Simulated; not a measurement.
Rn LV, 32 electrons, occupied as [Ar] 3d10 4s2 4p2.

Calculated with a radial shooting solver on a logarithmic mesh with Libxc functionals: scalar-relativistic Kohn-Sham, LDA (Slater exchange, VWN5 correlation), spin-polarised, spherical densities, finite nucleus; open shells are filled with parallel spins first (spin-orbit coupling, left out, can overturn this in heavy ions); Fermi nuclear charge, rms radius 5.6915 fm.

Energy parts (hartree):
total: -21261.4427
kinetic: 24661.7198
electron-nucleus: -49372.9702
Hartree: 3737.1104
exchange-correlation: -287.3027

Orbitals (lengths in bohr, moments of r in powers of bohr; r(max) is where P^2 peaks):
orbital,occ.,eigenvalue (hartree),<r^2>,r(max)
1s up,1,-3731.398,0.0003157,0.009135
1s down,1,-3731.291,0.0003156,0.009135
2s up,1,-770.0494,0.004741,0.05342
2s down,1,-769.9841,0.004741,0.05342
2p up,3,-670.5381,0.004101,0.04486
2p down,3,-670.4506,0.004101,0.04486
3s up,1,-267.2474,0.02949,0.1495
3s down,1,-267.1474,0.02947,0.1496
3p up,3,-238.8497,0.03055,0.1502
3p down,3,-238.7386,0.03052,0.1502
3d up,5,-212.6785,0.02494,0.1218
3d down,5,-212.5786,0.02492,0.1218
4s up,1,-130.4446,0.1136,0.3150
4s down,1,-130.0006,0.1135,0.3147
4p up,2,-119.7149,0.1222,0.3266
4p down,0,-119.2683,0.1222,0.3263
4d up,0,-109.3315,0.1197,0.3184
4d down,0,-108.9057,0.1196,0.3180
5s up,0,-77.01782,0.3148,0.5511
5s down,0,-76.79264,0.3161,0.5519

The highest occupied level is 4p up at -3257.6 eV. The electron density at the nucleus is 4.085e+06 e/bohr^3 (large components only). The spin density at the nucleus is -95.80 e/bohr^3 (1s -56.55, 2s 12.20, 3s -12.81, 4s -38.64).

Cost: the calculation behind this needed 0.18 s (wall time) on one thread (processor not recorded).
